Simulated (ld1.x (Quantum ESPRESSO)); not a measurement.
## Building the RRKJ potential for einsteinium (PW91, scalar-relativistic).

Es (Z = 99), norm-conserving RRKJ (Kleinman–Bylander form), made with ld1.x (Quantum ESPRESSO) 7.5 (PW91, scalar-relativistic). Core [Xe] 4f14 5d10 5f10, reference 6s2 6p6 6d1 7s2 7p0. Waves: 6s (bound): rc 1.60 bohr; 6p (bound): rc 2.55 bohr; 6d (bound): rc 2.95 bohr. Local part: the d channel. Core correction: a·sin(br)/r model core inside 1.50 bohr. rho0 = 0.001.

Occupied shells without a wave of their own: 7s. They enter only through the test configuration that unscreens the potential, and ld1.x also counts them in the model core charge.

All-electron outer shells of the reference configuration (PW91, scalar-relativistic, ld1.x):

| shell | level (eV) | outermost node (bohr) | outermost maximum (bohr) |
| --- | --- | --- | --- |
| 5d | -136.99 | 0.38 | 0.69 |
| 6s | -62.26 | 0.67 | 1.15 |
| 6p | -27.70 | 0.77 | 1.41 |
| 5f | -9.07 | 0.38 | 0.84 |
| 7s | -4.83 | 1.51 | 3.10 |
| 6d | -1.76 | 0.92 | 2.18 |
| 7p | -1.14 | 1.97 | 4.68 |

**Question.** Is a potential produced?

**Answer.** No. ld1.x (Quantum ESPRESSO) 7.5 stopped with "run_pseudo: Errors in PS-KS equation": the pseudo-atom solver did not find the valence states with the expected number of nodes, which is the usual sign of a ghost state. Before that it printed "Warning: n=1, l=0 expected 0 nodes, found 1".

Cost: the calculation behind this lasted 0.92 s of wall time on one thread (processor not recorded).
